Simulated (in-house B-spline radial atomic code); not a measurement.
The outermost shell (largest non-relativistic mean radius) with and without relativity; Dirac values are averaged over j. Computed with an all-electron radial atomic-structure program (B-spline basis): non-relativistic Hartree-Fock and Dirac-Hartree-Fock, averages of the configuration (point nuclei without relativity, finite nuclei with it).

```tsv
ion	configuration	outermost shell	radius non-relativistic (bohr)	radius Dirac (bohr)	radius change (%)	level non-relativistic (eV)	level Dirac (eV)	spin-orbit splitting (eV)
O3+	[He] 2s2 2p1	2s	0.9826	0.98165	-0.096964	-88.279	-88.361	-
Al3+	[He] 2s2 2p6	2s	0.61938	0.6176	-0.28669	-167.378	-167.93	-
Ti3+	[Ar] 3d1	3d	1.2477	1.2527	0.39841	-43.350	-43.121	0.050527
Gd3+	[Xe] 4f7	5p	1.579	1.5397	-2.4938	-56.864	-58.28	4.7707
Tb3+	[Xe] 4f8	5p	1.5555	1.5141	-2.6571	-57.721	-59.286	5.1009
Ta3+	[Xe] 4f14 5d2	5d	1.8094	1.8434	1.8797	-35.563	-34.444	0.65262
Pu3+	[Rn] 5f5	6p	1.809	1.7065	-5.6665	-50.763	-54.447	11.626
```

Time and hardware: 14 timed runs behind this took 0.02 to 2.2 s of wall time each (median 0.41 s), on one thread (processor not recorded).
